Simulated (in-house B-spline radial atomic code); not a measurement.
Response and correlation of At⁻

Closed shell [Xe] 4f14 5d10 6s2 6p6. Computed with an all-electron radial atomic-structure program (B-spline basis): Dirac-Hartree-Fock, relativistic RPA (time-dependent Dirac-Hartree-Fock) for the response and second-order many-body perturbation theory for correlation, no-pair Dirac-Coulomb Hamiltonian, finite nucleus, speed of light scaled by 100 (non-relativistic limit).

Command:
```bash
python run_mb.py task.json out
```
Settings (nuclear radius in fm, box in bohr, cutoff in hartree):
```
basis_form          2
Z                   85
core_configuration  [Xe] 4f14 5d10 6s2 6p6
rms_radius          5.53912
mass_number         210
speed_of_light      13703.59991
box_radius          67.716
lmax                7
intervals           68
virtual_cutoff      180625.0
```

Cost of the run: 33 s on 1 thread of Intel(R) Xeon(R) Platinum 8559C, on a shared host.

```csv
"multipole (bohr³, bohr⁵, bohr⁷)",uncoupled,coupled RPA
dipole,66.269,?
quadrupole,742.29,1164.3
octupole,24708,40014
```

Q: What is the coupled dipole polarisability?

A: 74.894 atomic units, +13 % against the uncoupled value.

Q: Which subshells carry the dipole polarisability?

A: 6p3/2 66.2 %, 6p1/2 33.1 %, 5d5/2 0.3 %.

Q: What does the dipole shielding factor come to?

A: The dipole shielding factor is 1.012, against the exact N/Z = 86/85 = 1.012 of the non-relativistic theorem.

Dipole polarisability at imaginary frequency:

```json
{"u (Eh)": "0", "α(iu) (bohr³)": "74.89"}
{"u (Eh)": "0.00707", "α(iu) (bohr³)": "74.82"}
{"u (Eh)": "0.0177", "α(iu) (bohr³)": "74.44"}
{"u (Eh)": "0.0354", "α(iu) (bohr³)": "73.14"}
{"u (Eh)": "0.053", "α(iu) (bohr³)": "71.14"}
{"u (Eh)": "0.0707", "α(iu) (bohr³)": "68.6"}
{"u (Eh)": "0.106", "α(iu) (bohr³)": "62.67"}
{"u (Eh)": "0.141", "α(iu) (bohr³)": "56.5"}
{"u (Eh)": "0.177", "α(iu) (bohr³)": "50.49"}
{"u (Eh)": "0.247", "α(iu) (bohr³)": "40.51"}
{"u (Eh)": "0.354", "α(iu) (bohr³)": "29.52"}
{"u (Eh)": "0.53", "α(iu) (bohr³)": "18.87"}
{"u (Eh)": "0.707", "α(iu) (bohr³)": "13.06"}
{"u (Eh)": "1.06", "α(iu) (bohr³)": "7.484"}
{"u (Eh)": "1.77", "α(iu) (bohr³)": "3.643"}
{"u (Eh)": "3.54", "α(iu) (bohr³)": "1.36"}
```

Q: What dispersion coefficients follow for two such ions (the dispersion part alone)?

A: C6 = (3/π)∫α(iu)²du = 1183 hartree·bohr⁶ and C8 = 90670 hartree·bohr⁸.

Second-order correlation energy by the highest angular momentum of the excited pair (hartree): s -0.02425, p -0.2552, d -0.8675, f -1.865, g -1.53, h -0.5616, i -0.2607, k -0.1318.

Q: What is the second-order correlation energy at the partial-wave limit?

A: The listed waves sum to -5.4959 hartree; extrapolating the increments as (l + 1/2)⁻⁴ gives -5.7653 hartree, -1.82 eV per electron.
